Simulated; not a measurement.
**Molecular dynamics of H7N3Si**

The input (input.yaml):

```yaml
crystal:
  periodic: [false, false, false]
  atoms:
    - { symbol: Si, position_ang: [-0.056968, -0.0091, 0.037282] }
    - { symbol: "N", position_ang: [-0.019304, -0.196081, 1.772907] }
    - { symbol: H, position_ang: [-0.899823, -0.23632, 2.288648] }
    - { symbol: H, position_ang: [0.678185, 0.335442, 2.294804] }
    - { symbol: H, position_ang: [1.401939, 0.123416, -0.314986] }
    - { symbol: "N", position_ang: [-0.782458, 1.333966, -0.810376] }
    - { symbol: H, position_ang: [-1.777939, 1.523409, -0.683721] }
    - { symbol: H, position_ang: [-0.255088, 2.20601, -0.86306] }
    - { symbol: "N", position_ang: [-1.012791, -1.362932, -0.482506] }
    - { symbol: H, position_ang: [-0.813489, -2.274762, -0.07223] }
    - { symbol: H, position_ang: [-1.227965, -1.443047, -1.475861] }
basis:
  gaussian: { orbitals: "6-31G*" }
hamiltonian:
  xc: pbe
md:
  timestep: 0.25
  n_steps: 150
  ensemble: nve
  temperature: 1000.0
  initial_velocities: maxwell_boltzmann
  seed: 378975
```

Launched with:

```bash
$ dft run input.yaml --threads 1 --pin off --max-ram 2048MiB --backend cpu --events-out ev --progress --plain --runs-dir out
```

It starts from a relaxed structure.

Output, in part (one step line in 2, the closing report, with atoms numbered from 0):

```
md step     0: t =     0.00 fs  T =  1000.0 K  F+E_penalty+E_count = -12453.41465483 eV  E_kin = 1.163340 eV  conserved = -12452.25131484 eV  (27 SCF iters)
md step     2: t =     0.50 fs  T =   974.8 K  F+E_penalty+E_count = -12453.38513621 eV  E_kin = 1.134015 eV  conserved = -12452.25112155 eV  (30 SCF iters)
md step     4: t =     1.00 fs  T =   907.5 K  F+E_penalty+E_count = -12453.30644265 eV  E_kin = 1.055676 eV  conserved = -12452.25076652 eV  (30 SCF iters)
md step     6: t =     1.50 fs  T =   816.2 K  F+E_penalty+E_count = -12453.19988541 eV  E_kin = 0.949494 eV  conserved = -12452.25039113 eV  (30 SCF iters)
md step     8: t =     2.00 fs  T =   720.9 K  F+E_penalty+E_count = -12453.08869936 eV  E_kin = 0.838616 eV  conserved = -12452.25008386 eV  (30 SCF iters)
md step    10: t =     2.50 fs  T =   638.2 K  F+E_penalty+E_count = -12452.99230963 eV  E_kin = 0.742425 eV  conserved = -12452.24988486 eV  (30 SCF iters)
md step    12: t =     3.00 fs  T =   579.0 K  F+E_penalty+E_count = -12452.92341844 eV  E_kin = 0.673609 eV  conserved = -12452.24980925 eV  (31 SCF iters)
md step    14: t =     3.50 fs  T =   547.6 K  F+E_penalty+E_count = -12452.88688592 eV  E_kin = 0.637029 eV  conserved = -12452.24985723 eV  (31 SCF iters)
md step    16: t =     4.00 fs  T =   541.2 K  F+E_penalty+E_count = -12452.87964781 eV  E_kin = 0.629628 eV  conserved = -12452.25002030 eV  (32 SCF iters)
md step    18: t =     4.50 fs  T =   551.1 K  F+E_penalty+E_count = -12452.89138804 eV  E_kin = 0.641111 eV  conserved = -12452.25027738 eV  (32 SCF iters)
md step    20: t =     5.00 fs  T =   563.6 K  F+E_penalty+E_count = -12452.90619607 eV  E_kin = 0.655614 eV  conserved = -12452.25058208 eV  (30 SCF iters)
md step    22: t =     5.50 fs  T =   563.1 K  F+E_penalty+E_count = -12452.90592904 eV  E_kin = 0.655085 eV  conserved = -12452.25084358 eV  (30 SCF iters)
md step    24: t =     6.00 fs  T =   537.5 K  F+E_penalty+E_count = -12452.87625634 eV  E_kin = 0.625338 eV  conserved = -12452.25091855 eV  (31 SCF iters)
md step    26: t =     6.50 fs  T =   485.5 K  F+E_penalty+E_count = -12452.81541579 eV  E_kin = 0.564752 eV  conserved = -12452.25066411 eV  (31 SCF iters)
md step    28: t =     7.00 fs  T =   422.7 K  F+E_penalty+E_count = -12452.74184698 eV  E_kin = 0.491744 eV  conserved = -12452.25010327 eV  (31 SCF iters)
md step    30: t =     7.50 fs  T =   379.5 K  F+E_penalty+E_count = -12452.69101956 eV  E_kin = 0.441435 eV  conserved = -12452.24958506 eV  (31 SCF iters)
md step    32: t =     8.00 fs  T =   382.0 K  F+E_penalty+E_count = -12452.69398492 eV  E_kin = 0.444396 eV  conserved = -12452.24958931 eV  (31 SCF iters)
md step    34: t =     8.50 fs  T =   429.9 K  F+E_penalty+E_count = -12452.75026154 eV  E_kin = 0.500068 eV  conserved = -12452.25019377 eV  (31 SCF iters)
md step    36: t =     9.00 fs  T =   492.5 K  F+E_penalty+E_count = -12452.82385783 eV  E_kin = 0.572921 eV  conserved = -12452.25093720 eV  (28 SCF iters)
md step    38: t =     9.50 fs  T =   531.2 K  F+E_penalty+E_count = -12452.86926709 eV  E_kin = 0.617939 eV  conserved = -12452.25132805 eV  (32 SCF iters)
md step    40: t =    10.00 fs  T =   523.6 K  F+E_penalty+E_count = -12452.86042076 eV  E_kin = 0.609175 eV  conserved = -12452.25124594 eV  (31 SCF iters)
md step    42: t =    10.50 fs  T =   471.6 K  F+E_penalty+E_count = -12452.79950707 eV  E_kin = 0.548649 eV  conserved = -12452.25085810 eV  (31 SCF iters)
md step    44: t =    11.00 fs  T =   393.7 K  F+E_penalty+E_count = -12452.70834252 eV  E_kin = 0.457958 eV  conserved = -12452.25038452 eV  (31 SCF iters)
md step    46: t =    11.50 fs  T =   314.0 K  F+E_penalty+E_count = -12452.61529441 eV  E_kin = 0.365316 eV  conserved = -12452.24997865 eV  (31 SCF iters)
md step    48: t =    12.00 fs  T =   254.2 K  F+E_penalty+E_count = -12452.54539755 eV  E_kin = 0.295678 eV  conserved = -12452.24971984 eV  (31 SCF iters)
md step    50: t =    12.50 fs  T =   228.1 K  F+E_penalty+E_count = -12452.51493885 eV  E_kin = 0.265305 eV  conserved = -12452.24963385 eV  (31 SCF iters)
md step    52: t =    13.00 fs  T =   240.4 K  F+E_penalty+E_count = -12452.52941584 eV  E_kin = 0.279700 eV  conserved = -12452.24971568 eV  (30 SCF iters)
md step    54: t =    13.50 fs  T =   286.9 K  F+E_penalty+E_count = -12452.58365588 eV  E_kin = 0.333713 eV  conserved = -12452.24994263 eV  (31 SCF iters)
md step    56: t =    14.00 fs  T =   355.0 K  F+E_penalty+E_count = -12452.66330670 eV  E_kin = 0.413029 eV  conserved = -12452.25027740 eV  (31 SCF iters)
md step    58: t =    14.50 fs  T =   427.0 K  F+E_penalty+E_count = -12452.74736946 eV  E_kin = 0.496703 eV  conserved = -12452.25066605 eV  (31 SCF iters)
md step    60: t =    15.00 fs  T =   482.2 K  F+E_penalty+E_count = -12452.81203983 eV  E_kin = 0.561021 eV  conserved = -12452.25101920 eV  (31 SCF iters)
md step    62: t =    15.50 fs  T =   503.4 K  F+E_penalty+E_count = -12452.83683021 eV  E_kin = 0.585639 eV  conserved = -12452.25119080 eV  (31 SCF iters)
md step    64: t =    16.00 fs  T =   483.7 K  F+E_penalty+E_count = -12452.81375862 eV  E_kin = 0.562753 eV  conserved = -12452.25100577 eV  (31 SCF iters)
md step    66: t =    16.50 fs  T =   435.6 K  F+E_penalty+E_count = -12452.75718513 eV  E_kin = 0.506773 eV  conserved = -12452.25041223 eV  (31 SCF iters)
md step    68: t =    17.00 fs  T =   391.4 K  F+E_penalty+E_count = -12452.70505380 eV  E_kin = 0.455356 eV  conserved = -12452.24969822 eV  (31 SCF iters)
md step    70: t =    17.50 fs  T =   387.7 K  F+E_penalty+E_count = -12452.70045288 eV  E_kin = 0.451039 eV  conserved = -12452.24941395 eV  (31 SCF iters)
md step    72: t =    18.00 fs  T =   438.6 K  F+E_penalty+E_count = -12452.76005151 eV  E_kin = 0.510232 eV  conserved = -12452.24981958 eV  (31 SCF iters)
md step    74: t =    18.50 fs  T =   523.6 K  F+E_penalty+E_count = -12452.85970603 eV  E_kin = 0.609149 eV  conserved = -12452.25055665 eV  (28 SCF iters)
md step    76: t =    19.00 fs  T =   604.6 K  F+E_penalty+E_count = -12452.95440492 eV  E_kin = 0.703326 eV  conserved = -12452.25107854 eV  (31 SCF iters)
md step    78: t =    19.50 fs  T =   652.2 K  F+E_penalty+E_count = -12453.00995416 eV  E_kin = 0.758788 eV  conserved = -12452.25116635 eV  (31 SCF iters)
md step    80: t =    20.00 fs  T =   659.0 K  F+E_penalty+E_count = -12453.01751936 eV  E_kin = 0.766584 eV  conserved = -12452.25093503 eV  (31 SCF iters)
md step    82: t =    20.50 fs  T =   634.4 K  F+E_penalty+E_count = -12452.98861440 eV  E_kin = 0.738030 eV  conserved = -12452.25058475 eV  (31 SCF iters)
md step    84: t =    21.00 fs  T =   595.9 K  F+E_penalty+E_count = -12452.94349769 eV  E_kin = 0.693239 eV  conserved = -12452.25025896 eV  (32 SCF iters)
md step    86: t =    21.50 fs  T =   560.4 K  F+E_penalty+E_count = -12452.90197898 eV  E_kin = 0.651949 eV  conserved = -12452.25003004 eV  (31 SCF iters)
md step    88: t =    22.00 fs  T =   540.2 K  F+E_penalty+E_count = -12452.87841733 eV  E_kin = 0.628494 eV  conserved = -12452.24992350 eV  (31 SCF iters)
md step    90: t =    22.50 fs  T =   541.3 K  F+E_penalty+E_count = -12452.87967205 eV  E_kin = 0.629729 eV  conserved = -12452.24994322 eV  (31 SCF iters)
md step    92: t =    23.00 fs  T =   562.6 K  F+E_penalty+E_count = -12452.90463027 eV  E_kin = 0.654549 eV  conserved = -12452.25008136 eV  (29 SCF iters)
md step    94: t =    23.50 fs  T =   596.8 K  F+E_penalty+E_count = -12452.94462182 eV  E_kin = 0.694299 eV  conserved = -12452.25032303 eV  (31 SCF iters)
md step    96: t =    24.00 fs  T =   630.9 K  F+E_penalty+E_count = -12452.98462876 eV  E_kin = 0.733994 eV  conserved = -12452.25063481 eV  (32 SCF iters)
md step    98: t =    24.50 fs  T =   648.8 K  F+E_penalty+E_count = -12453.00569620 eV  E_kin = 0.754743 eV  conserved = -12452.25095363 eV  (31 SCF iters)
md step   100: t =    25.00 fs  T =   634.5 K  F+E_penalty+E_count = -12452.98928109 eV  E_kin = 0.738110 eV  conserved = -12452.25117081 eV  (30 SCF iters)
md step   102: t =    25.50 fs  T =   578.6 K  F+E_penalty+E_count = -12452.92424124 eV  E_kin = 0.673103 eV  conserved = -12452.25113816 eV  (31 SCF iters)
md step   104: t =    26.00 fs  T =   485.6 K  F+E_penalty+E_count = -12452.81570608 eV  E_kin = 0.564968 eV  conserved = -12452.25073833 eV  (32 SCF iters)
md step   106: t =    26.50 fs  T =   379.0 K  F+E_penalty+E_count = -12452.69100816 eV  E_kin = 0.440959 eV  conserved = -12452.25004940 eV  (32 SCF iters)
md step   108: t =    27.00 fs  T =   295.6 K  F+E_penalty+E_count = -12452.59337821 eV  E_kin = 0.343928 eV  conserved = -12452.24945047 eV  (31 SCF iters)
md step   110: t =    27.50 fs  T =   266.2 K  F+E_penalty+E_count = -12452.55904402 eV  E_kin = 0.309667 eV  conserved = -12452.24937730 eV  (31 SCF iters)
md step   112: t =    28.00 fs  T =   294.5 K  F+E_penalty+E_count = -12452.59248021 eV  E_kin = 0.342613 eV  conserved = -12452.24986727 eV  (31 SCF iters)
md step   114: t =    28.50 fs  T =   355.7 K  F+E_penalty+E_count = -12452.66433249 eV  E_kin = 0.413811 eV  conserved = -12452.25052116 eV  (31 SCF iters)
md step   116: t =    29.00 fs  T =   415.2 K  F+E_penalty+E_count = -12452.73396104 eV  E_kin = 0.483020 eV  conserved = -12452.25094142 eV  (31 SCF iters)
md step   118: t =    29.50 fs  T =   448.8 K  F+E_penalty+E_count = -12452.77314296 eV  E_kin = 0.522123 eV  conserved = -12452.25101951 eV  (31 SCF iters)
md step   120: t =    30.00 fs  T =   449.7 K  F+E_penalty+E_count = -12452.77404757 eV  E_kin = 0.523192 eV  conserved = -12452.25085537 eV  (32 SCF iters)
md step   122: t =    30.50 fs  T =   424.5 K  F+E_penalty+E_count = -12452.74442190 eV  E_kin = 0.493833 eV  conserved = -12452.25058848 eV  (32 SCF iters)
md step   124: t =    31.00 fs  T =   386.0 K  F+E_penalty+E_count = -12452.69937322 eV  E_kin = 0.449053 eV  conserved = -12452.25032055 eV  (32 SCF iters)
md step   126: t =    31.50 fs  T =   347.9 K  F+E_penalty+E_count = -12452.65488250 eV  E_kin = 0.404774 eV  conserved = -12452.25010883 eV  (32 SCF iters)
md step   128: t =    32.00 fs  T =   321.4 K  F+E_penalty+E_count = -12452.62386461 eV  E_kin = 0.373883 eV  conserved = -12452.24998197 eV  (31 SCF iters)
md step   130: t =    32.50 fs  T =   313.0 K  F+E_penalty+E_count = -12452.61409332 eV  E_kin = 0.364142 eV  conserved = -12452.24995176 eV  (32 SCF iters)
md step   132: t =    33.00 fs  T =   324.3 K  F+E_penalty+E_count = -12452.62730767 eV  E_kin = 0.377288 eV  conserved = -12452.25001926 eV  (31 SCF iters)
md step   134: t =    33.50 fs  T =   351.5 K  F+E_penalty+E_count = -12452.65910801 eV  E_kin = 0.408930 eV  conserved = -12452.25017818 eV  (31 SCF iters)
md step   136: t =    34.00 fs  T =   386.0 K  F+E_penalty+E_count = -12452.69950027 eV  E_kin = 0.449089 eV  conserved = -12452.25041160 eV  (31 SCF iters)
md step   138: t =    34.50 fs  T =   415.7 K  F+E_penalty+E_count = -12452.73424427 eV  E_kin = 0.483563 eV  conserved = -12452.25068157 eV  (31 SCF iters)
md step   140: t =    35.00 fs  T =   427.0 K  F+E_penalty+E_count = -12452.74765497 eV  E_kin = 0.496749 eV  conserved = -12452.25090613 eV  (31 SCF iters)
md step   142: t =    35.50 fs  T =   410.1 K  F+E_penalty+E_count = -12452.72805447 eV  E_kin = 0.477112 eV  conserved = -12452.25094287 eV  (31 SCF iters)
md step   144: t =    36.00 fs  T =   366.0 K  F+E_penalty+E_count = -12452.67637073 eV  E_kin = 0.425729 eV  conserved = -12452.25064202 eV  (31 SCF iters)
md step   146: t =    36.50 fs  T =   312.8 K  F+E_penalty+E_count = -12452.61394785 eV  E_kin = 0.363912 eV  conserved = -12452.25003576 eV  (31 SCF iters)
md step   148: t =    37.00 fs  T =   283.0 K  F+E_penalty+E_count = -12452.57874919 eV  E_kin = 0.329247 eV  conserved = -12452.24950195 eV  (31 SCF iters)
md step   150: t =    37.50 fs  T =   303.5 K  F+E_penalty+E_count = -12452.60255859 eV  E_kin = 0.353048 eV  conserved = -12452.24951098 eV  (28 SCF iters)
Total energy: -12452.60259066 eV, -457.6247045296 hartree
Atom 0 at     0.008799    -0.042710     0.046731 Å, force    -0.326105     0.058491    -0.645724 eV/Å
Atom 1 at    -0.011593    -0.116912     1.868735 Å, force     3.194779    -1.225560    -4.934038 eV/Å
Atom 2 at    -0.927637    -0.055749     2.064911 Å, force    -4.199957     0.500433     2.141252 eV/Å
Atom 3 at     0.705013     0.201112     2.467262 Å, force     0.645231     0.646774     0.980262 eV/Å
Atom 4 at     1.505573    -0.141765    -0.496593 Å, force    -1.130136     0.281479     0.725272 eV/Å
Atom 5 at    -0.831617     1.353465    -0.817957 Å, force     1.438648    -1.445532     0.737401 eV/Å
Atom 6 at    -1.822425     1.190230    -0.968025 Å, force    -0.309584     0.129084     0.156432 eV/Å
Atom 7 at    -0.629972     2.306822    -0.518522 Å, force    -0.121179     0.030165     0.016735 eV/Å
Atom 8 at    -1.068155    -1.367416    -0.556229 Å, force     0.556881     1.524181     0.957838 eV/Å
Atom 9 at    -0.866203    -2.320145    -0.313343 Å, force     0.260282    -0.651330     0.302551 eV/Å
Atom 10 at    -1.345643    -1.318673    -1.527187 Å, force    -0.008860     0.151814    -0.437982 eV/Å
Dipole moment:    -0.143769     0.097552     0.179880 e Å
```

All steps were run. The conserved energy stayed within 0.19 meV per atom of its start (net change 0.16 meV per atom), so the integration is sound. A run of 0.037 ps of so small a system gives no equilibrium averages.

The same pairs are bonded in the first frame and the last. Pairs count as bonded within 1.25 times the sum of covalent radii (0.12 Å more for H–H).

Last frame:

```xyz
11
Properties=species:S:1:pos:R:3
Si 0.009 -0.043 0.047
N -0.012 -0.117 1.869
H -0.928 -0.056 2.065
H 0.705 0.201 2.467
H 1.506 -0.142 -0.497
N -0.832 1.353 -0.818
H -1.822 1.190 -0.968
H -0.630 2.307 -0.518
N -1.068 -1.367 -0.556
H -0.866 -2.320 -0.313
H -1.346 -1.319 -1.527
```

Run time: 6.6 min on 1 thread of Arm Neoverse V2, with other jobs on the host, peak memory 0.13 GiB.
